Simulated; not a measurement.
Computed with an electronic-structure code on PBE0-D4/def2-TZVP structures; ΔE is electronic, products minus reactants. CCSD(T)/CBS adds triple-zeta CCSD(T) − MP2 to the extrapolated MP2 energy (def2 sets, frozen cores). Functionals use def2-TZVPP. Each species was taken in one conformer, which may not be the lowest.

Consider the ligand exchange at the Si–C bond: `O[SiH](O)/C=C\[SiH2]Cl` + `CC(N)=O` → `CC(=O)N[SiH2]Cl` + `C=C[SiH](O)O`.

`O[SiH](O)/C=C\[SiH2]Cl`:

```xyz
14

O    -1.816   -1.092    2.022
Si   -0.784    0.024    1.411
O    -1.340    0.753    0.040
C     0.800   -0.721    0.815
C     1.317   -0.490   -0.398
Si    0.664    0.615   -1.766
Cl    2.177    0.568   -3.193
H    -1.992   -1.873    1.494
H    -0.637    1.006    2.509
H    -1.989    1.455    0.100
H     1.342   -1.392    1.483
H     2.252   -0.987   -0.661
H    -0.530    0.092   -2.461
H     0.537    2.040   -1.395
```

`CC(N)=O`:

```xyz
9

C    -0.020    1.015   -0.428
C     0.376   -0.427   -0.223
N    -0.263   -1.075    0.784
O     1.205   -0.973   -0.919
H    -0.487    1.108   -1.410
H    -0.705    1.397    0.330
H     0.885    1.624   -0.437
H    -0.952   -0.627    1.358
H    -0.040   -2.041    0.946
```

`CC(=O)N[SiH2]Cl`:

Z-matrix (Å, degrees):
```
C
C 1 1.499
H 1 1.087 2 109.4
H 1 1.093 2 110.2 3 -120.5
H 1 1.093 2 110.4 3 120.6
O 2 1.223 1 123.8 3 0.8
N 2 1.357 1 119.0 3 -179.3
Si 7 1.750 2 111.2 1 -179.9
H 7 1.006 2 121.8 1 0.1
Cl 8 2.068 7 103.1 2 179.9
H 8 1.473 7 112.4 2 65.2
H 8 1.473 7 112.5 2 -65.3
```

`C=C[SiH](O)O`:

Cartesian coordinates in Å:
```
C 0.135 0.547 -1.794
C 0.760 -0.065 -0.790
Si -0.082 -0.560 0.780
O -1.626 -0.015 0.625
O 0.686 0.052 2.100
H 0.650 0.837 -2.705
H -0.924 0.781 -1.738
H 1.823 -0.280 -0.899
H -0.059 -2.022 1.028
H -2.251 -0.265 1.307
H 0.888 0.989 2.087
```

| level | ΔE (kJ/mol) |
| --- | --- |
| PBE-D4 | -49.7 |
| ωB97X-V | -59.5 |
| ωB97M-V | -59.3 |
| B2PLYP | -62.3 |
| PBE0 | -55.7 |
| HF/def2-QZVPP | -73.5 |
| MP2/def2-QZVPP | -63.7 |
| MP2/CBS(def2) | -63.3 |

(1) What does CCSD(T)/CBS give? (Estimate.)

Largest T1 diagnostic among the species: 0.014.

Answers

(1) The program gave: -63.1 kJ/mol. The listed levels differ from it by 13.4, 3.6, 3.8, 0.8, 7.4, -10.4, -0.6, -0.2 kJ/mol.

In def2-TZVPP, CCSD(T) changes the Hartree–Fock value by +9.1 kJ/mol (the triples alone add +1.5 kJ/mol) and MP2 changes it by +8.9 kJ/mol. From PBE to PBE0 (25 % exact exchange), in def2-TZVPP and without D4, ΔE moves by −3.2 kJ/mol.

CCSD(T)/CBS has its own doubt, a few kJ/mol and more with outer-core shells, so smaller differences from it don't rank the levels.

Wall times of runs on species here (9 to 14 atoms): PBE0-D4/def2-TZVPP single point (4 runs), 1.5 to 2.8 s each on 2 to 4 threads, plus one NVIDIA H100 GPU for 2 of the runs; wB97M-V/def2-TZVPP single point (4 runs), 4.1 to 9.5 s each on 2 to 4 threads, plus one NVIDIA H100 GPU for 2 of the runs; MP2/def2-QZVPP single point (4 runs), 6 to 20 s each on 2 to 4 threads, plus one NVIDIA H100 GPU for 2 of the runs; PBE0-D4/def2-TZVP vibrational analysis (2 runs), 54 s to 2.1 min each on 4 threads. They ran on various AMD EPYC and Arm Neoverse processors. The hosts and some GPUs were shared, and the program was a development build.
